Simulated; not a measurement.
`CCCCCCCCCCCCCCB(O)O`. Total charge 0; triplet. Geometry r2SCAN-D4/def2-SVP, that of the neutral singlet; atoms count from 1.

```csv
atom,x (Å),y (Å),z (Å)
C1,0.3478,-2.5919,-7.4900
C2,-0.5097,-1.8358,-6.4819
C3,0.1273,-1.7427,-5.0971
C4,-0.7287,-0.9785,-4.0887
C5,-0.1748,-0.9502,-2.6625
C6,1.1552,-0.2107,-2.5147
C7,1.7075,-0.1806,-1.0879
C8,0.8565,0.5967,-0.0851
C9,1.4834,0.6757,1.3042
C10,0.6424,1.4539,2.3124
C11,1.2632,1.5052,3.7066
C12,0.5026,2.3776,4.7081
C13,-0.9611,1.9861,4.9362
C14,-1.1797,0.5528,5.4272
B15,-2.6892,0.1577,5.7338
O16,-3.7340,1.0059,5.5097
O17,-3.0307,-1.0667,6.2359
H18,0.5375,-3.6255,-7.1556
H19,1.3284,-2.1054,-7.6235
H20,-0.1348,-2.6451,-8.4785
H21,-1.4990,-2.3224,-6.3939
H22,-0.7120,-0.8147,-6.8557
H23,0.3196,-2.7638,-4.7133
H24,1.1203,-1.2659,-5.1928
H25,-0.8710,0.0599,-4.4455
H26,-1.7383,-1.4288,-4.0703
H27,-0.9291,-0.4847,-2.0042
H28,-0.0536,-1.9885,-2.2963
H29,1.9095,-0.6783,-3.1713
H30,1.0356,0.8270,-2.8830
H31,2.7213,0.2600,-1.1058
H32,1.8388,-1.2185,-0.7257
H33,0.6856,1.6213,-0.4689
H34,-0.1452,0.1372,0.0010
H35,1.6551,-0.3492,1.6860
H36,2.4865,1.1374,1.2295
H37,-0.3646,0.9988,2.3635
H38,0.4858,2.4856,1.9415
H39,1.3585,0.4757,4.0995
H40,2.2981,1.8847,3.6251
H41,1.0318,2.3518,5.6785
H42,0.5405,3.4294,4.3691
H43,-1.5291,2.1421,3.9984
H44,-1.3934,2.6928,5.6700
H45,-0.5705,0.3732,6.3358
H46,-0.7874,-0.1678,4.6828
H47,-3.4424,1.8547,5.1585
H48,-2.2604,-1.6274,6.3788
```

Single mean-field runs in def2-TZVP are fitted with def2-universal-jkfit. At PBE0-D4/def2-TZVP a singlet of charge 0 lies 7.58 eV below the triplet at the same geometry.

Question: Estimate the Mulliken populations of the heavy atoms from the PBE0/def2-TZVP orbitals of the program.

Answer: 
```csv
atom,charge (e),spin (α − β)
C1,-0.36,0.00
C2,-0.16,0.00
C3,-0.26,0.00
C4,-0.15,0.00
C5,-0.20,0.00
C6,-0.20,0.00
C7,-0.14,0.00
C8,-0.25,0.00
C9,-0.18,-0.01
C10,-0.22,-0.02
C11,-0.22,0.02
C12,-0.14,0.03
C13,-0.27,0.00
C14,-0.11,0.33
B15,-0.01,0.84
O16,-0.35,0.21
O17,-0.36,0.20
```
Mulliken values depend strongly on the basis.

Question: Where does the spin sit?

Answer: Summed by element: C 0.35, B 0.84, O 0.41, H 0.40, of 2 unpaired in all. Largest on single atoms: B15 0.84, C14 0.33, H46 0.26.

Question: And the Mayer bond orders between heavy atoms (over 0.3)?

Answer: C1–C2 1.01 (1.52 Å); C2–C3 1.02 (1.53 Å); C3–C4 1.02 (1.53 Å); C4–C5 1.01 (1.53 Å); C5–C6 1.01 (1.53 Å); C6–C7 1.01 (1.53 Å); C7–C8 1.03 (1.53 Å); C8–C9 1.04 (1.53 Å); C9–C10 1.04 (1.53 Å); C10–C11 1.00 (1.53 Å); C11–C12 0.99 (1.53 Å); C12–C13 0.95 (1.53 Å); C13–C14 0.99 (1.53 Å); C14–B15 0.73 (1.59 Å); B15–O16 1.14 (1.36 Å); B15–O17 1.13 (1.37 Å).
